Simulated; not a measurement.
All-electron atom: the astatine ion At62+ in [Ar] 3d5 (the NIST ground configuration).

Method: scalar-relativistic Kohn-Sham, PBE, spin-unpolarised, spherical densities, point nucleus; computed with a radial shooting solver on a logarithmic mesh with Libxc functionals.

Energy parts (eV):
total: -518016.71
kinetic: 605105.98
electron-nucleus: -1183296.37
Hartree: 66879.43
exchange-correlation: -6705.75

Orbitals (lengths in bohr, moments of r in powers of bohr; r(max) is where P^2 peaks):
[
 {"orbital": "1s", "occ.": "2", "eigenvalue (eV)": "-100356.3", "<r^2>": "0.0003247", "<r>": "0.01527", "r(max)": "0.009290"},
 {"orbital": "2s", "occ.": "2", "eigenvalue (eV)": "-21701.77", "<r^2>": "0.004853", "<r>": "0.06396", "r(max)": "0.05417"},
 {"orbital": "2p", "occ.": "6", "eigenvalue (eV)": "-19110.09", "<r^2>": "0.004177", "<r>": "0.05846", "r(max)": "0.04541"},
 {"orbital": "3s", "occ.": "2", "eigenvalue (eV)": "-8137.927", "<r^2>": "0.02896", "<r>": "0.1592", "r(max)": "0.1495"},
 {"orbital": "3p", "occ.": "6", "eigenvalue (eV)": "-7390.140", "<r^2>": "0.02956", "<r>": "0.1599", "r(max)": "0.1493"},
 {"orbital": "3d", "occ.": "5", "eigenvalue (eV)": "-6750.780", "<r^2>": "0.02364", "<r>": "0.1430", "r(max)": "0.1201"}
]

The highest occupied level is 3d at -6750.8 eV. The density falls to 0.001 e/bohr^3 at r = 0.53 bohr. Summed over all electrons, <r^2> = 0.3889 bohr^2, which gives a Langevin (diamagnetic) susceptibility term of -0.308 x 10^-6 cm^3/mol.

Timing: the calculation behind this took 0.08 s (wall time) on one thread (processor not recorded).
